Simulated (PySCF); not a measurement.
# Dipole moment and polarisability of `C[S](C)->[Cu][N]=C=S`

Compound: C3H6CuNS2 (singlet state).
Structure used (PBE0-D3(BJ)/def2-SVP), in Å, numbered top down from 1:
```
atom  x, y, z in Å
Cu1   -0.8204    0.0313   -1.0723
S2    -0.7146    0.0206    1.1156
C3     0.4250    1.3681    1.5145
C4     0.3039   -1.4201    1.5141
H5     1.3589    1.2801    0.9437
H6     0.6300    1.3625    2.5943
H7    -0.0814    2.3046    1.2470
H8     1.2408   -1.4155    0.9416
H9     0.5105   -1.4307    2.5936
H10   -0.2833   -2.3091    1.2489
N11   -0.8639    0.0431   -2.8810
C12   -0.8483    0.0512   -4.0680
S13   -0.8265    0.0618   -5.6696
```

Level: wB97X-D/def2-SVPD (PySCF), static field, nuclei fixed, core orbitals frozen in the response. The polarisability tensor in these axes (au):

```
x    82.07   0.38   7.86
y     0.38  91.13  -0.86
z     7.86  -0.86 168.57
```

**Question.** Give the principal values, the mean and the anisotropy Δα = √{½[(α1 − α2)² + (α2 − α3)² + (α1 − α3)²]}.

**Answer.** Principal values 81.34, 91.14 and 169.29 au; mean 113.92 au = 16.88 Å³ = 18.78 × 10⁻⁴⁰ C²·m²/J; Δα = 83.48 au (73 % of the mean).

**Question.** What is the dipole moment, and where does it point?

**Answer.** (2.43, -0.17, 11.97) D, 12.21 D in size, pointing from the negative to the positive side. Measured along this direction, the outermost atoms are S13 at the negative end and H9 and H6 at the positive end.

**Question.** Form Σ f/ω² (atomic units) for the 15 lowest TDDFT singlets, given as eV and f, and set it beside the mean polarisability, which is this sum over all singlets: 4.64, 0.0001; 4.77, 0.0140; 4.85, 0.0001; 5.22, 0.1000; 5.29, 0.0000; 5.42, 0.4635; 5.43, 0.0274; 5.80, 0.0086; 5.93, 0.0179; 6.01, 0.0215; 6.10, 0.0147; 6.10, 0.0034; 6.20, 0.0333; 6.23, 0.0006; 6.33, 0.0262.

**Answer.** They add up to 18.06 au, 15.9 % of the 113.92 au; the largest single term is 11.69 au, from the state at 5.42 eV. Terms in order: 0.00, 0.46, 0.00, 2.72, 0.00, 11.69, 0.69, 0.19, 0.38, 0.44, 0.29, 0.07, 0.64, 0.01, 0.48 au. Higher excitations give the rest. The strengths listed sum to 0.731.

**Question.** What would n − 1 = 2πNα be for an ideal gas of these molecules at 350 K and 1 atm, electronic part alone?

**Answer.** N = p/kT = 2.0968 × 10¹⁹ cm⁻³, so n − 1 = 2π × N × 16.88 × 10⁻²⁴ cm³ = 2224 × 10⁻⁶ at long wavelengths, for an ideal gas.

**Question.** Molar refractivity from α?

**Answer.** Lorentz–Lorenz: R = (4π/3)N_A α = 2.5225 cm³/(mol·Å³) × 16.88 Å³ = 42.6 cm³/mol, in the limit of long wavelengths.

Isolated species at its PBE0-D3(BJ)/def2-SVP geometry, gas phase.

The TDDFT wB97X-D/def2-SVPD run behind this (13 atoms in its input) took 2.4 min (wall time) on one thread of AMD EPYC, with a peak memory of 1.1 GiB. The host was shared with other jobs.
